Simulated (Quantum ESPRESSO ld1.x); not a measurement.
Values are calculated unless marked as measured or tabulated.
The aim is the francium ion Fr3+ in [Hg] 6p4. What will ld1.x (Quantum ESPRESSO 7.5) do with this input?

```
 &input
    zed=87.0,
    iswitch=1,
    rel=1,
    lsd=1,
    dft='HF',
    config='[Hg] 6p4',
    verbosity='high',
    prefix='ld1',
    max_out_wfc=37,
    file_charge='ld1.rho',
 /
```

Answer. Refused. The program stops in ld1_setup with "HF not implemented yet": ld1.x has no Hartree-Fock; KLI and OEP are its exact-exchange options.

Output (excerpt):

```
     Program LD1 v.7.5 starts

 %%%%%%%%%%%%%%%%%%%%%%%%%%%%%%%%%%%%%%%%%%%%%%%%%%%%%%%%%%%%%%%%%%%%%%%%%%%%%%
     Error in routine ld1_setup (1):
     HF not implemented yet
 %%%%%%%%%%%%%%%%%%%%%%%%%%%%%%%%%%%%%%%%%%%%%%%%%%%%%%%%%%%%%%%%%%%%%%%%%%%%%%

     stopping ...
```

Run on one thread of a shared host, so times are rough (Intel(R) Xeon(R) Processor @ 2.60GHz): 0.5 s of CPU time, 0.56 s wall.
